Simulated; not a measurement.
Nudged elastic band run: ClFH₄MgSi

The input (input.yaml):

```yaml
crystal:
  periodic: [false, false, false]
  atoms:
    - { symbol: Mg, position_ang: [-0.762694, -1.028586, -0.919623] }
    - { symbol: Si, position_ang: [1.039076, 0.682713, -0.09083] }
    - { symbol: Cl, position_ang: [-1.880677, -2.495081, -2.184113] }
    - { symbol: H, position_ang: [-0.833684, 0.078458, 1.243476] }
    - { symbol: F, position_ang: [-1.55345, -0.549112, 1.010745] }
    - { symbol: H, position_ang: [0.418664, 0.988182, 1.310217] }
    - { symbol: H, position_ang: [1.14076, 2.073783, -0.669032] }
    - { symbol: H, position_ang: [2.431904, 0.249641, 0.299261] }
magnetization:
  spin_polarized: true
basis:
  gaussian: { orbitals: def2-SVP }
hamiltonian:
  xc: revpbe
neb:
  order_check: false
  images: 7
  f_tol: 0.05
  max_iterations: 36
  final_atoms:
    - { symbol: Mg, position_ang: [-1.65700536, -1.27848216, -0.23758594] }
    - { symbol: Si, position_ang: [1.04763294, 0.85391465, 0.23607582] }
    - { symbol: Cl, position_ang: [-0.61213533, -1.61195846, -2.17759846] }
    - { symbol: H, position_ang: [-0.23829039, 0.15493395, 0.66635871] }
    - { symbol: F, position_ang: [-2.80113874, -1.31616768, 1.12802052] }
    - { symbol: H, position_ang: [1.42731034, 1.73568879, 1.38985431] }
    - { symbol: H, position_ang: [0.74905227, 1.65829892, -0.99064817] }
    - { symbol: H, position_ang: [2.08447327, -0.19623002, -0.01437578] }
  initial_path:
    images:
      - { positions_ang: [[-0.762694, -1.028586, -0.919623], [1.039076, 0.682713, -0.09083], [-1.880677, -2.495081, -2.184113], [-0.833684, 0.078458, 1.243476], [-1.55345, -0.549112, 1.010745], [0.418664, 0.988182, 1.310217], [1.14076, 2.073783, -0.669032], [2.431904, 0.249641, 0.299261]] }
      - { positions_ang: [[-0.87133803, -1.06462261, -0.86221595], [0.99420076, 0.69254541, -0.00946942], [-1.69473978, -2.43274751, -2.27202728], [-0.81086788, 0.0526315, 1.14700333], [-1.59898727, -0.50462987, 1.12033767], [0.5823535, 1.10462655, 1.35557972], [1.05880025, 1.9903657, -0.70992159], [2.34047743, 0.16182884, 0.23081453]] }
      - { positions_ang: [[-0.97998205, -1.10065922, -0.8048089], [0.94932552, 0.70237781, 0.07189115], [-1.50880256, -2.37041403, -2.35994156], [-0.78805175, 0.026805, 1.05053067], [-1.64452453, -0.46014773, 1.22993033], [0.746043, 1.2210711, 1.40094243], [0.9768405, 1.90694839, -0.75081119], [2.24905087, 0.07401668, 0.16236806]] }
      - { positions_ang: [[-1.08862608, -1.13669583, -0.74740186], [0.90445028, 0.71221022, 0.15325173], [-1.32286533, -2.30808054, -2.44785584], [-0.76523563, 0.0009785, 0.954058], [-1.6900618, -0.4156656, 1.339523], [0.90973251, 1.33751565, 1.44630515], [0.89488075, 1.82353109, -0.79170078], [2.1576243, -0.01379548, 0.0939216]] }
      - { positions_ang: [[-1.1972701, -1.17273244, -0.68999481], [0.85957505, 0.72204263, 0.23461231], [-1.13692811, -2.24574706, -2.53577012], [-0.74241951, -0.02484799, 0.85758533], [-1.73559906, -0.37118347, 1.44911567], [1.07342201, 1.45396019, 1.49166787], [0.812921, 1.74011379, -0.83259037], [2.06619774, -0.10160764, 0.02547513]] }
      - { positions_ang: [[-1.31220392, -1.19916987, -0.57689259], [0.90658952, 0.75501063, 0.23497819], [-1.00572992, -2.08729991, -2.44622721], [-0.61638723, 0.02009749, 0.80977868], [-2.00198398, -0.60742952, 1.36884188], [1.16189409, 1.52439234, 1.46621448], [0.79695382, 1.71966007, -0.87210482], [2.07076662, -0.12526324, 0.0155124]] }
      - { positions_ang: [[-1.42713773, -1.2256073, -0.46379037], [0.95360399, 0.78797864, 0.23534406], [-0.87453172, -1.92885276, -2.35668429], [-0.49035495, 0.06504298, 0.76197202], [-2.2683689, -0.84367558, 1.28856809], [1.25036618, 1.59482449, 1.44076109], [0.78098663, 1.69920635, -0.91161927], [2.07533551, -0.14891883, 0.00554967]] }
      - { positions_ang: [[-1.54207155, -1.25204473, -0.35068816], [1.00061846, 0.82094664, 0.23570994], [-0.74333353, -1.77040561, -2.26714138], [-0.36432267, 0.10998847, 0.71416536], [-2.53475382, -1.07992163, 1.20829431], [1.33883826, 1.66525664, 1.4153077], [0.76501945, 1.67875264, -0.95113372], [2.07990439, -0.17257443, -0.00441305]] }
      - { positions_ang: [[-1.65700536, -1.27848216, -0.23758594], [1.04763294, 0.85391465, 0.23607582], [-0.61213533, -1.61195846, -2.17759846], [-0.23829039, 0.15493395, 0.66635871], [-2.80113874, -1.31616768, 1.12802052], [1.42731034, 1.73568879, 1.38985431], [0.74905227, 1.65829892, -0.99064817], [2.08447327, -0.19623002, -0.01437578]] }
```

Launched with:

```bash
$ dft run input.yaml --threads 2 --pin off --max-ram 3072MiB --backend cpu --events-out ev --progress --plain --runs-dir out
```

Output, in part (warnings, iteration lines, the closing report on the highest movable image, with atoms numbered from 0):

```
NEB end point (image 0): max|allowed force component| = 2.271e-2 eV/Å (the criterion of neb.relax_end_points is 1.000e-2)
NEB end point (image 8): max|allowed force component| = 5.939e-3 eV/Å (the criterion of neb.relax_end_points is 1.000e-2)
NEB iter   1: max|band force component| = 3.523e0 eV/Å  barrier→ = 0.7843 eV  barrier← = 1.8600 eV  Δτ_max = 0.2000 Å  (247 SCF iters)
NEB iter   2: max|band force component| = 1.643e0 eV/Å  barrier→ = 0.3202 eV  barrier← = 1.3959 eV  Δτ_max = 0.1957 Å  (207 SCF iters)
NEB iter   3: max|band force component| = 3.959e0 eV/Å  barrier→ = 0.2594 eV  barrier← = 1.3351 eV  Δτ_max = 0.1005 Å  (206 SCF iters)
NEB iter   4: max|band force component| = 9.054e-1 eV/Å  barrier→ = 0.1817 eV  barrier← = 1.2574 eV  Δτ_max = 0.1331 Å  (201 SCF iters)
NEB iter   5: max|band force component| = 8.064e-1 eV/Å  barrier→ = 0.1754 eV  barrier← = 1.2511 eV  Δτ_max = 0.1986 Å  (200 SCF iters)
NEB iter   6: max|band force component| = 7.825e-1 eV/Å  barrier→ = 0.1772 eV  barrier← = 1.2529 eV  Δτ_max = 0.0676 Å  (202 SCF iters)
NEB iter   7: max|band force component| = 2.284e-1 eV/Å  barrier→ = 0.1754 eV  barrier← = 1.2511 eV  CI = image 3  Δτ_max = 0.1969 Å  (198 SCF iters)
NEB iter   8: max|band force component| = 2.081e-1 eV/Å  barrier→ = 0.1680 eV  barrier← = 1.2437 eV  CI = image 3  Δτ_max = 0.0522 Å  (198 SCF iters)
NEB iter   9: max|band force component| = 7.031e-2 eV/Å  barrier→ = 0.1620 eV  barrier← = 1.2377 eV  CI = image 3  Δτ_max = 0.0253 Å  (201 SCF iters)
NEB iter  10: max|band force component| = 3.179e-2 eV/Å  barrier→ = 0.1619 eV  barrier← = 1.2376 eV  CI = image 3  Δτ_max = 0.0000 Å  (399 SCF iters)
Total energy: -28612.33690555 eV, -1051.4839871405 hartree
Atom 0 at    -0.973041    -1.060009    -0.689598 Å, force    -0.004574    -0.008937    -0.003251 eV/Å
Atom 1 at     0.905433     0.763177     0.235764 Å, force     0.013183    -0.007398    -0.011814 eV/Å
Atom 2 at    -1.490838    -2.391692    -2.392609 Å, force    -0.002249    -0.003689    -0.006024 eV/Å
Atom 3 at    -0.804928     0.011432     0.971404 Å, force    -0.001822    -0.032230    -0.011322 eV/Å
Atom 4 at    -1.739370    -0.584610     1.079769 Å, force     0.009693     0.029111     0.016039 eV/Å
Atom 5 at     1.035582     1.465246     1.568069 Å, force    -0.005938     0.005852     0.002053 eV/Å
Atom 6 at     0.892478     1.837403    -0.826941 Å, force     0.005474     0.007756     0.007931 eV/Å
Atom 7 at     2.174585    -0.040950     0.054243 Å, force    -0.013767     0.009535     0.006387 eV/Å
Dipole moment:     0.077157     0.241380     0.327878 e Å
```

The forces met the threshold. A vibrational analysis at the climbing image gives one clearly imaginary mode, 425i cm⁻¹: a first-order saddle point. The orbitals stay closed-shell, which can raise the energy where a bond breaks towards radicals; this wasn't checked here.

Final band (atoms are numbered from 1 in the order of the input):

```tsv
image	path coordinate (Å)	energy (kcal/mol)	Mg1–Si2 (Å)	H4–F5 (Å)	Si2–H4 (Å)
0	0.00	0.0	2.62	0.98	2.38
1	0.48	0.8	2.62	0.97	2.49
2	0.96	2.2	2.67	0.99	2.34
3	1.43	3.7	2.78	1.11	2.01
4	1.99	-8.7	3.03	1.66	1.61
5	2.55	-20.4	3.40	2.16	1.52
6	3.11	-23.9	3.61	2.63	1.52
7	3.68	-24.6	3.61	2.91	1.52
8	4.24	-24.8	3.48	2.99	1.53
```

The run took 6 min on 2 threads of Intel(R) Xeon(R) Platinum 8259CL CPU @ 2.50GHz (Skylake/Cascade Lake), with other jobs on the host, peak memory 0.18 GiB.
